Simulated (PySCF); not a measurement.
PySCF job for 2,2-difluorooxete (C3H2F2O), SMILES C1(OC=C1)(F)F, M06-2X/def2-TZVP. The structure is a stationary point at B3LYP-D3(BJ)/def2-SVP.

```python
import numpy as np
from pyscf import gto, scf, dft, lo
from pyscf.data import radii
from pyscf.prop.polarizability import rks as pol

mol = gto.M(
    atom='''
    F    -1.13801789    0.02266190    1.07673129
    C    -0.35308006    0.06352304   -0.00000000
    F    -1.13801789    0.02266189   -1.07673129
    C     0.81602282    1.03037423   -0.00000000
    C     1.58134682   -0.06724798   -0.00000000
    O     0.58158361   -1.04015375    0.00000000
    H     0.93299792    2.10900124   -0.00000001
    H     2.63291772   -0.35558111   -0.00000000
    ''',
    basis='def2-TZVP',
    charge=0,
    spin=0,
    symmetry=True,
    max_memory=1600,
    verbose=4,
)
mf = dft.RKS(mol, xc='m06-2x').density_fit(auxbasis='def2-universal-jkfit')
mf.grids.level = 4
mf.conv_tol = 1e-10
mf.max_cycle = 100
mf.kernel()
mf.analyze()

# [left out here: the lines that compute and print the populations, bond orders and multipoles]
```

Output:

```
[...]
MO #130 (A' #84), energy= 3.39852453518066 occ= 0
MO #131 (A" #47), energy= 3.44710910657661 occ= 0
MO #132 (A' #85), energy= 3.45029870100405 occ= 0
MO #133 (A' #86), energy= 3.48628630970181 occ= 0
MO #134 (A" #48), energy= 3.59543303065649 occ= 0
MO #135 (A' #87), energy= 3.71150908414993 occ= 0
MO #136 (A" #49), energy= 3.71960751309412 occ= 0
MO #137 (A" #50), energy= 3.77162327660901 occ= 0
MO #138 (A' #88), energy= 3.80549086680485 occ= 0
MO #139 (A' #89), energy= 3.84266478787085 occ= 0
MO #140 (A" #51), energy= 3.86131228983175 occ= 0
MO #141 (A' #90), energy= 3.9411774907027 occ= 0
MO #142 (A" #52), energy= 3.97074126882304 occ= 0
MO #143 (A' #91), energy= 3.99331320422896 occ= 0
MO #144 (A' #92), energy= 4.03707983249872 occ= 0
MO #145 (A" #53), energy= 4.17333523197031 occ= 0
MO #146 (A' #93), energy= 4.19546153418008 occ= 0
MO #147 (A" #54), energy= 4.25659915178449 occ= 0
MO #148 (A' #94), energy= 4.31642957451331 occ= 0
MO #149 (A' #95), energy= 4.38653375213988 occ= 0
MO #150 (A' #96), energy= 4.47620799782492 occ= 0
MO #151 (A' #97), energy= 4.62728127978936 occ= 0
MO #152 (A' #98), energy= 4.71353734972751 occ= 0
MO #153 (A' #99), energy= 4.7796359085199 occ= 0
MO #154 (A' #100), energy= 4.99193047499335 occ= 0
MO #155 (A" #55), energy= 5.16863606734699 occ= 0
MO #156 (A' #101), energy= 5.18032575294032 occ= 0
MO #157 (A" #56), energy= 5.44313345874598 occ= 0
MO #158 (A" #57), energy= 5.5572676568161 occ= 0
MO #159 (A' #102), energy= 5.57748701870114 occ= 0
MO #160 (A' #103), energy= 5.63049108753927 occ= 0
MO #161 (A" #58), energy= 5.78554625018317 occ= 0
MO #162 (A' #104), energy= 6.01617803642341 occ= 0
MO #163 (A' #105), energy= 6.1312823079434 occ= 0
MO #164 (A" #59), energy= 6.65591757347278 occ= 0
MO #165 (A" #60), energy= 6.70854958404566 occ= 0
MO #166 (A' #106), energy= 6.71559320816531 occ= 0
MO #167 (A" #61), energy= 6.88622922769584 occ= 0
MO #168 (A' #107), energy= 6.88629689956461 occ= 0
MO #169 (A" #62), energy= 6.88905676826099 occ= 0
MO #170 (A' #108), energy= 6.89703222659353 occ= 0
MO #171 (A" #63), energy= 6.92757819323213 occ= 0
MO #172 (A" #64), energy= 6.96340525421202 occ= 0
MO #173 (A' #109), energy= 6.96814009110125 occ= 0
MO #174 (A' #110), energy= 7.01453327939059 occ= 0
MO #175 (A' #111), energy= 7.1022248310335 occ= 0
MO #176 (A' #112), energy= 7.12383091536989 occ= 0
MO #177 (A' #113), energy= 7.20861855568197 occ= 0
MO #178 (A' #114), energy= 7.28260019010484 occ= 0
MO #179 (A" #65), energy= 7.31700765766518 occ= 0
MO #180 (A" #66), energy= 7.42789477075844 occ= 0
MO #181 (A' #115), energy= 7.46543489508718 occ= 0
MO #182 (A" #67), energy= 7.62344175781105 occ= 0
MO #183 (A" #68), energy= 8.31590483062838 occ= 0
MO #184 (A" #69), energy= 8.39626839432279 occ= 0
MO #185 (A' #116), energy= 8.41635298026375 occ= 0
MO #186 (A' #117), energy= 8.52080171989613 occ= 0
MO #187 (A" #70), energy= 8.75996931828215 occ= 0
MO #188 (A' #118), energy= 8.7869276856342 occ= 0
MO #189 (A" #71), energy= 8.85501893439857 occ= 0
MO #190 (A' #119), energy= 8.94717662216677 occ= 0
MO #191 (A" #72), energy= 8.98057479597822 occ= 0
MO #192 (A' #120), energy= 9.04492204581573 occ= 0
MO #193 (A' #121), energy= 22.262698628701 occ= 0
MO #194 (A' #122), energy= 22.6735678457624 occ= 0
MO #195 (A' #123), energy= 22.8729495737512 occ= 0
MO #196 (A' #124), energy= 44.1089836191627 occ= 0
MO #197 (A" #73), energy= 57.3304280092395 occ= 0
MO #198 (A' #125), energy= 57.4263559290601 occ= 0
 ** Mulliken pop on meta-lowdin orthogonal AOs  **
 ** Mulliken pop  **
pop of  0 F 1s            1.99999
pop of  0 F 2s            1.82923
pop of  0 F 3s            0.00522
pop of  0 F 4s            0.00078
pop of  0 F 5s            0.00004
pop of  0 F 2px           1.79462
pop of  0 F 2py           1.93705
pop of  0 F 2pz           1.68110
pop of  0 F 3px           0.00285
pop of  0 F 3py           0.00344
pop of  0 F 3pz           0.00235
pop of  0 F 4px           0.00040
pop of  0 F 4py           0.00037
pop of  0 F 4pz           0.00049
pop of  0 F 3dxy          0.00063
pop of  0 F 3dyz          0.00113
pop of  0 F 3dz^2         0.00234
pop of  0 F 3dxz          0.00368
pop of  0 F 3dx2-y2       0.00088
pop of  0 F 4dxy          0.00008
pop of  0 F 4dyz          0.00012
pop of  0 F 4dz^2         0.00026
pop of  0 F 4dxz          0.00037
pop of  0 F 4dx2-y2       0.00011
pop of  0 F 4f-3          0.00001
pop of  0 F 4f-2          0.00006
pop of  0 F 4f-1          0.00003
pop of  0 F 4f+0          0.00007
pop of  0 F 4f+1          0.00020
pop of  0 F 4f+2          0.00010
pop of  0 F 4f+3          0.00002
pop of  1 C 1s            1.99996
pop of  1 C 2s            0.88241
pop of  1 C 3s            0.01115
pop of  1 C 4s            0.00040
pop of  1 C 5s            0.00016
pop of  1 C 2px           0.75192
pop of  1 C 2py           0.87476
pop of  1 C 2pz           0.66376
pop of  1 C 3px           0.01084
pop of  1 C 3py           0.01043
pop of  1 C 3pz           0.01270
pop of  1 C 4px           0.00048
pop of  1 C 4py           0.00030
pop of  1 C 4pz           0.00078
pop of  1 C 3dxy          0.00536
pop of  1 C 3dyz          0.00607
pop of  1 C 3dz^2         0.00656
pop of  1 C 3dxz          0.00439
pop of  1 C 3dx2-y2       0.00256
pop of  1 C 4dxy          0.00027
pop of  1 C 4dyz          0.00006
pop of  1 C 4dz^2         0.00047
pop of  1 C 4dxz          0.00068
pop of  1 C 4dx2-y2       0.00051
pop of  1 C 4f-3          0.00038
pop of  1 C 4f-2          0.00065
pop of  1 C 4f-1          0.00008
pop of  1 C 4f+0          0.00073
pop of  1 C 4f+1          0.00111
pop of  1 C 4f+2          0.00047
pop of  1 C 4f+3          0.00039
pop of  2 F 1s            1.99999
pop of  2 F 2s            1.82923
pop of  2 F 3s            0.00522
pop of  2 F 4s            0.00078
pop of  2 F 5s            0.00004
pop of  2 F 2px           1.79462
pop of  2 F 2py           1.93705
pop of  2 F 2pz           1.68110
pop of  2 F 3px           0.00285
pop of  2 F 3py           0.00344
pop of  2 F 3pz           0.00235
pop of  2 F 4px           0.00040
pop of  2 F 4py           0.00037
pop of  2 F 4pz           0.00049
pop of  2 F 3dxy          0.00063
pop of  2 F 3dyz          0.00113
pop of  2 F 3dz^2         0.00234
pop of  2 F 3dxz          0.00368
pop of  2 F 3dx2-y2       0.00088
pop of  2 F 4dxy          0.00008
pop of  2 F 4dyz          0.00012
pop of  2 F 4dz^2         0.00026
pop of  2 F 4dxz          0.00037
pop of  2 F 4dx2-y2       0.00011
pop of  2 F 4f-3          0.00001
pop of  2 F 4f-2          0.00006
pop of  2 F 4f-1          0.00003
pop of  2 F 4f+0          0.00007
pop of  2 F 4f+1          0.00020
pop of  2 F 4f+2          0.00010
pop of  2 F 4f+3          0.00002
pop of  3 C 1s            1.99995
pop of  3 C 2s            1.00884
pop of  3 C 3s            0.00416
pop of  3 C 4s            0.00076
pop of  3 C 5s            0.00011
pop of  3 C 2px           0.99276
pop of  3 C 2py           1.09963
pop of  3 C 2pz           1.12457
pop of  3 C 3px           0.00637
pop of  3 C 3py           0.00364
pop of  3 C 3pz           0.00632
pop of  3 C 4px           0.00064
pop of  3 C 4py           0.00136
pop of  3 C 4pz           0.00018
pop of  3 C 3dxy          0.00202
pop of  3 C 3dyz          0.00152
pop of  3 C 3dz^2         0.00261
pop of  3 C 3dxz          0.00072
pop of  3 C 3dx2-y2       0.00118
pop of  3 C 4dxy          0.00023
pop of  3 C 4dyz          0.00021
pop of  3 C 4dz^2         0.00026
pop of  3 C 4dxz          0.00033
pop of  3 C 4dx2-y2       0.00036
pop of  3 C 4f-3          0.00089
pop of  3 C 4f-2          0.00007
pop of  3 C 4f-1          0.00137
pop of  3 C 4f+0          0.00039
pop of  3 C 4f+1          0.00027
pop of  3 C 4f+2          0.00022
pop of  3 C 4f+3          0.00027
pop of  4 C 1s            1.99995
pop of  4 C 2s            0.99040
pop of  4 C 3s            0.00574
pop of  4 C 4s            0.00058
pop of  4 C 5s            0.00011
pop of  4 C 2px           0.99890
pop of  4 C 2py           0.90411
pop of  4 C 2pz           0.92246
pop of  4 C 3px           0.00495
pop of  4 C 3py           0.00970
pop of  4 C 3pz           0.00131
pop of  4 C 4px           0.00097
pop of  4 C 4py           0.00040
pop of  4 C 4pz           0.00039
pop of  4 C 3dxy          0.00271
pop of  4 C 3dyz          0.00411
pop of  4 C 3dz^2         0.00258
pop of  4 C 3dxz          0.00296
pop of  4 C 3dx2-y2       0.00216
pop of  4 C 4dxy          0.00022
pop of  4 C 4dyz          0.00002
pop of  4 C 4dz^2         0.00029
pop of  4 C 4dxz          0.00019
pop of  4 C 4dx2-y2       0.00059
pop of  4 C 4f-3          0.00041
pop of  4 C 4f-2          0.00005
pop of  4 C 4f-1          0.00038
pop of  4 C 4f+0          0.00045
pop of  4 C 4f+1          0.00135
pop of  4 C 4f+2          0.00012
pop of  4 C 4f+3          0.00063
pop of  5 O 1s            1.99998
pop of  5 O 2s            1.68009
pop of  5 O 3s            0.00511
pop of  5 O 4s            0.00081
pop of  5 O 5s            0.00004
pop of  5 O 2px           1.27886
pop of  5 O 2py           1.54590
pop of  5 O 2pz           1.85118
pop of  5 O 3px           0.00638
pop of  5 O 3py           0.00200
pop of  5 O 3pz           0.00544
pop of  5 O 4px           0.00019
pop of  5 O 4py           0.00057
pop of  5 O 4pz           0.00067
pop of  5 O 3dxy          0.00476
pop of  5 O 3dyz          0.00334
pop of  5 O 3dz^2         0.00340
pop of  5 O 3dxz          0.00025
pop of  5 O 3dx2-y2       0.00229
pop of  5 O 4dxy          0.00009
pop of  5 O 4dyz          0.00022
pop of  5 O 4dz^2         0.00037
pop of  5 O 4dxz          0.00008
pop of  5 O 4dx2-y2       0.00020
pop of  5 O 4f-3          0.00011
pop of  5 O 4f-2          0.00001
pop of  5 O 4f-1          0.00026
pop of  5 O 4f+0          0.00019
pop of  5 O 4f+1          0.00013
pop of  5 O 4f+2          0.00003
pop of  5 O 4f+3          0.00002
pop of  6 H 1s            0.83829
pop of  6 H 2s            0.00594
pop of  6 H 3s            0.00329
pop of  6 H 2px           0.00004
pop of  6 H 2py           0.00086
pop of  6 H 2pz           0.00013
pop of  7 H 1s            0.83794
pop of  7 H 2s            0.00755
pop of  7 H 3s            0.00357
pop of  7 H 2px           0.00101
pop of  7 H 2py           0.00016
pop of  7 H 2pz           0.00007
 [note: PySCF takes these on meta-Lowdin orbitals]
 ** Mulliken atomic charges  **
charge of    0F =     -0.26802
charge of    1C =      0.74923
charge of    2F =     -0.26802
charge of    3C =     -0.26219
charge of    4C =      0.14081
charge of    5O =     -0.39296
charge of    6H =      0.15146
charge of    7H =      0.14970
Dipole moment(X, Y, Z, Debye):  2.40312,  1.54076, -0.00000
Mulliken charges [-0.1741  0.5177 -0.1741 -0.284   0.0642 -0.2845  0.1676  0.1671] spin [0. 0. 0. 0. 0. 0. 0. 0.]
lowdin charges [ 0.2021 -0.5685  0.2021 -0.1495 -0.1695  0.2091  0.1391  0.1351] spin [0. 0. 0. 0. 0. 0. 0. 0.]
meta_lowdin charges [-0.268   0.7492 -0.268  -0.2622  0.1408 -0.393   0.1515  0.1497] spin [0. 0. 0. 0. 0. 0. 0. 0.]
IAO charges [-0.2789  0.7822 -0.2789 -0.2954  0.1197 -0.4113  0.1813  0.1814] spin [0. 0. 0. 0. 0. 0. 0. 0.]
bond order F1-C2: Mayer 1.122, Wiberg (Lowdin) 1.776
bond order C2-F3: Mayer 1.122, Wiberg (Lowdin) 1.776
bond order C2-C4: Mayer 1.012, Wiberg (Lowdin) 1.118
bond order C2-C5: Mayer 0.080, Wiberg (Lowdin) 0.517
bond order C4-C5: Mayer 1.886, Wiberg (Lowdin) 2.004
bond order C2-O6: Mayer 0.993, Wiberg (Lowdin) 1.319
bond order C4-O6: Mayer 0.041, Wiberg (Lowdin) 0.320
bond order C5-O6: Mayer 1.011, Wiberg (Lowdin) 1.474
bond order C4-H7: Mayer 0.938, Wiberg (Lowdin) 0.877
bond order C5-H8: Mayer 0.934, Wiberg (Lowdin) 0.888
dipole / D [ 2.4031  1.5408 -0.    ] traceless quadrupole (Buckingham) / D A [[ 4.9951  0.1785 -0.    ]
 [ 0.1785  0.186  -0.    ]
 [-0.     -0.     -5.1811]]
ESP charges [-0.2283  0.8194 -0.2283 -0.6009  0.1377 -0.3722  0.2798  0.1927]
Isotropic polarizability 35.9831927357
Polarizability anisotropy 10.8422179661
```

The run converged.
